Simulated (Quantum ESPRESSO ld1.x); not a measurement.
All-electron atom: the mercury ion Hg27+ in [Kr] 4d10 4f7.

Method: scalar-relativistic Kohn-Sham, LDA (Slater exchange, Perdew-Zunger correlation), spin-unpolarised, spherical densities, point nucleus; computed with ld1.x of Quantum ESPRESSO 7.5.

Energy parts (eV):
total: -524438.8
kinetic: 589823.4
electron-nucleus: -1259915.2
Hartree: 154490.8
exchange-correlation: -8837.8

Orbitals (lengths in bohr, moments of r in powers of bohr; <r^-3> diverges for s and p1/2):
| orbital | occ. | eigenvalue (eV) | <r^-3> | <r^4> |
|---|---|---|---|---|
| 1s | 2 | -83994.7 | - | 3.996e-07 |
| 2s | 2 | -15604.1 | - | 0.00005829 |
| 2p | 6 | -13578.9 | 26770 | 0.00004764 |
| 3s | 2 | -4361.88 | - | 0.002083 |
| 3p | 6 | -3776.41 | 6182 | 0.002291 |
| 3d | 10 | -3161.99 | 762.2 | 0.001749 |
| 4s | 2 | -1580.76 | - | 0.04043 |
| 4p | 6 | -1380.81 | 1655 | 0.05095 |
| 4d | 10 | -1147.21 | 188.5 | 0.06033 |
| 4f | 7 | -894.188 | 42.20 | 0.06138 |

The highest occupied level is 4f at -894.19 eV. Summed over all electrons, <r^2> = 5.475 bohr^2, which gives a Langevin (diamagnetic) susceptibility term of -4.34 x 10^-6 cm^3/mol. The density falls to 0.001 e/bohr^3 at r = 1.25 bohr. For comparison, the ionisation energy in NIST's Atomic Spectra Database is 930 eV (theoretical). In exact Kohn-Sham theory the highest level is minus the ionisation energy, but local and semilocal functionals leave it too shallow, through self-interaction and a potential that decays too fast; potentials with the right tail come closer.

Beside tabulated values, note that spin-unpolarised runs miss the spin-polarisation part of the exchange energy of open shells.

Run time: the run behind this needed 0.65 s on one thread of Intel Xeon at 2.6 GHz. The host was shared with other jobs, which can slow a run.
